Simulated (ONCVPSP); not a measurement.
PBE ONCV dataset for platinum, scalar-relativistic all-electron reference.

* Element: Pt (Z = 78)
* Generator: ONCVPSP 4.0.1
* Type: optimised norm-conserving Vanderbilt (ONCV)
* Functional: PBE
* Relativity: scalar-relativistic
* Frozen core: [Kr] 4d10
* Valence charge: 32
* Reference configuration: 4f14 5s2 5p6 5d9 6s1
* Partial waves: 5s+6s: rc 1.85 bohr, ncon 4, nbas 8, qcut 7.9 1/bohr, 2 projectors; 5p: rc 1.50 bohr, ncon 3, nbas 6, qcut 10.5 1/bohr, 2 projectors, debl 0.5 Ha; 5d: rc 2.10 bohr, ncon 3, nbas 8, qcut 6.8 1/bohr, 1 projector; 4f: rc 0.50 bohr, ncon 5, nbas 9, qcut 20.6 1/bohr, 2 projectors, debl 2.4 Ha
* Local potential: polynomial inside 0.50 bohr (lpopt 1, dvloc0 0 Ha)
* Core correction: none

All-electron outer shells of the reference configuration (PBE, scalar-relativistic, ld1.x):

```csv
shell,level (eV),outermost node (bohr),outermost maximum (bohr)
4d,-306.83,0.20,0.42
5s,-101.82,0.49,0.87
4f,-70.08,–,0.38
5p,-56.02,0.53,0.98
5d,-6.14,0.57,1.26
6s,-5.66,1.14,2.38
```

Does this generation succeed?

No. ONCVPSP 4.0.1 stopped with "ERROR pspot: first pseudo wave function has node, program will stop": the optimised pseudo-wave of the first projector has a node, so the radial equation cannot be inverted for a potential. It happened in the f channel.

Cost: the ONCVPSP run behind this lasted 0.94 s of wall time on one thread (processor not recorded).
